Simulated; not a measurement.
Results of a calculation; reference values are marked as such.
All-electron atom: the berkelium ion Bk49+ in [Kr] 4d10 4f2 (the NIST ground configuration). Code: a radial shooting solver on a logarithmic mesh with Libxc functionals. Model: Dirac Kohn-Sham, BLYP, spin-unpolarised, spherical densities, finite nucleus; open shells fill j = l - 1/2 first; Fermi nuclear charge, rms radius 5.82 fm (estimated from 0.836 A^(1/3) + 0.57 fm).

Normalised radial functions P(r) = r R(r) (large component), r in bohr:

```
   r/bohr * 4d5/2 (the largest magnitude, 2, reaches the edge; | marks zero)
0.0005831                             *
0.0008358                             *
 0.001198                             *
 0.001717                             *
 0.002442                             *
   0.0035                             *
 0.005016                             *
  0.00719                             *
  0.01031                             *
  0.01477                             |*
  0.02117                             | *
   0.0301                             |    *
  0.04315                             |         *
  0.06185                             |              *
  0.08864                             |                 *
   0.1271                             |        *
   0.1821                  *          |
    0.261  *                          |
   0.3712      *                      |
    0.532                     *       |
   0.7625                            *|
```

4d5/2: eigenvalue -2885.7 eV, 1 radial node at r = 0.153 bohr, <r> = 0.301 bohr, 90 % of the charge inside 0.440 bohr.

Cost: the run behind this needed 0.11 s (wall time) on one thread (processor not recorded).
